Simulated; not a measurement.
CH₅FNSi (`C[N][SiH2]F`) radical. The species carries charge 0 and has multiplicity 2. The geometry is a stationary point of PBE0-D4/def2-TZVP. It is one conformer, not always the lowest.

```xyz
9

C    -1.412    0.118   -0.001
N    -0.270   -0.523    0.545
Si    1.343   -0.149    0.073
F     2.344   -1.035    0.937
H    -2.289   -0.015    0.639
H    -1.281    1.187   -0.224
H    -1.651   -0.363   -0.965
H     1.656    1.277    0.351
H     1.559   -0.496   -1.355
```

**Question.** What is the dipole moment at r2SCAN/def2-TZVPP? (Estimate.)

**Answer.** Computed: 2.68 D, with components (-1.57, 1.50, -1.58) D in this frame, pointing from negative to positive charge.

**Question.** And with PBE, B3LYP, ωB97M-V? (An estimate is asked.)

**Answer.** Computed: PBE 2.69 D, B3LYP 2.75 D, ωB97M-V 2.73 D.

**Question.** Give the Mulliken charges with r2SCAN, B3LYP, ωB97M-V in def2-TZVPP. (An estimate is asked.)

**Answer.** The program gave:
| atom | r2SCAN | B3LYP | ωB97M-V |
| --- | --- | --- | --- |
| C1 | -0.02 | -0.17 | -0.23 |
| N2 | -0.33 | -0.30 | -0.30 |
| Si3 | 0.66 | 0.65 | 0.57 |
| F4 | -0.32 | -0.32 | -0.31 |
| H5 | 0.06 | 0.11 | 0.13 |
| H6 | 0.06 | 0.09 | 0.11 |
| H7 | 0.08 | 0.11 | 0.13 |
| H8 | -0.09 | -0.09 | -0.05 |
| H9 | -0.09 | -0.09 | -0.05 |

B3LYP here is the variant with VWN-RPA as its local correlation; programs differ in this.

Wall-clock times of runs on this molecule (9 atoms): PBE0-D4/def2-TZVPP single point, 4 s; B97M-V/def2-TZVPP single point, 11 s; wB97M-V/def2-TZVPP single point, 21 s; PBE0-D4/def2-TZVP relaxation, 30 s; PBE0-D4/def2-TZVP vibrational analysis, 72 s. They ran on 4 threads of Arm Neoverse V2. The hosts were shared, and the program was a development build.
